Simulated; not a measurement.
Consider the substitution at a C–N bond: `CC(C)[NH][Zr]([F])([F])[F]` + `[OH][Cd][OH]` → `CC(C)[O][Cd][OH]` + `[NH2][Zr]([F])([F])[F]`.

Computed with an electronic-structure code on PBE0-D4/def2-TZVP structures; ΔE is electronic, products minus reactants. CCSD(T)/CBS adds triple-zeta CCSD(T) − MP2 to the extrapolated MP2 energy (def2 sets, frozen cores). DFT in def2-TZVPP. def2 core potentials past Kr. For Cd, Zr outer-core shells are correlated without core-valence functions, which leaves a few kJ/mol of doubt a bond. Each species was taken in one conformer, which may not be the lowest.

`CC(C)[NH][Zr]([F])([F])[F]`:

Cartesian coordinates in Å:
```
C -1.407 -1.421 0.005
C -0.892 -0.001 -0.168
C -0.538 0.625 1.171
N 0.277 0.034 -1.038
Zr 2.121 0.728 -0.626
F 2.025 2.584 -0.168
F 2.843 -0.207 0.880
F 3.153 0.437 -2.199
H -0.647 -2.045 0.482
H -2.308 -1.436 0.624
H -1.657 -1.868 -0.961
H -1.690 0.604 -0.622
H -0.203 1.660 1.054
H -1.403 0.639 1.835
H 0.247 0.048 1.675
H 0.081 -0.380 -1.943
```

`[OH][Cd][OH]`:

```xyz
5

O    -0.455    1.891   -0.334
Cd   -0.053   -0.018   -0.169
O     0.296   -1.944   -0.172
H    -0.921    2.234    0.432
H     1.133   -2.164    0.244
```

`CC(C)[O][Cd][OH]`:

```xyz
14

C    -2.004    0.621   -0.017
C    -0.740   -0.221   -0.036
C     0.041   -0.069    1.259
O     0.005    0.169   -1.161
Cd    1.880   -0.361   -1.396
O     3.709   -0.910   -1.837
H    -1.748    1.676    0.107
H    -2.542    0.508   -0.959
H    -2.665    0.321    0.801
H    -1.038   -1.279   -0.130
H    -0.560   -0.345    2.130
H     0.927   -0.716    1.261
H     0.368    0.968    1.380
H     4.368   -0.363   -1.403
```

`[NH2][Zr]([F])([F])[F]`:

```xyz
7

N     0.131    0.149   -1.227
Zr   -0.064   -0.110    0.762
F    -1.075   -1.696    1.066
F     1.685   -0.148    1.510
F    -1.056    1.343    1.503
H     0.963    0.483   -1.695
H    -0.585   -0.021   -1.920
```

```tsv
level	ΔE (kJ/mol)
PBE-D4	15.7
BHLYP-D4	14.2
ωB97X-V	15.1
B2PLYP	13.9
revPBE	9.0
PBE0	13.9
r2SCANh	12.5
CAM-B3LYP	9.9
```

Question: What does CCSD(T)/CBS give? (An estimate is asked.)

Answer: Computed: +22.8 kJ/mol. The listed levels differ from it by -7.1, -8.6, -7.7, -8.9, -13.8, -8.9, -10.3, -12.9 kJ/mol.

Largest T1 diagnostic among the species: 0.017.

The D4 term adds +5.4 kJ/mol with B3LYP and +3.2 kJ/mol with PBE0; it sums over pairs of atoms, weighted by their polarisabilities, and B3LYP, whose exchange is more repulsive, gets the larger term. At CCSD(T), def2-SVP lies −10.4 kJ/mol from the extrapolated value and def2-TZVPP −2.3 kJ/mol.

B3LYP here is the variant with VWN-RPA as its local correlation; programs differ in this.

CCSD(T)/CBS has its own doubt, a few kJ/mol and more with outer-core shells, so smaller differences from it don't rank the levels.

Wall-clock times of runs on species here (5 to 16 atoms): PBE-D4/def2-TZVPP single point (4 runs), 0.5 to 7.1 s each on 2 to 4 threads, plus one NVIDIA H100 GPU for 2 of the runs; BHLYP-D4/def2-TZVPP single point (4 runs), 0.5 to 7.5 s each on 2 to 4 threads, plus one NVIDIA H100 GPU for 2 of the runs; CCSD(T)/def2-TZVPP single point (4 runs), 11 s to 2.2 min each on 2 to 4 threads, plus one NVIDIA H100 GPU for 2 of the runs; PBE0-D4/def2-TZVP vibrational analysis (3 runs), 11 s to 2.1 min each on 2 to 4 threads, plus one NVIDIA H100 GPU for one of the runs. They ran on various AMD EPYC and Arm Neoverse processors (where recorded). Some hosts and some GPUs were shared, so the times are rough. The program was a development build.
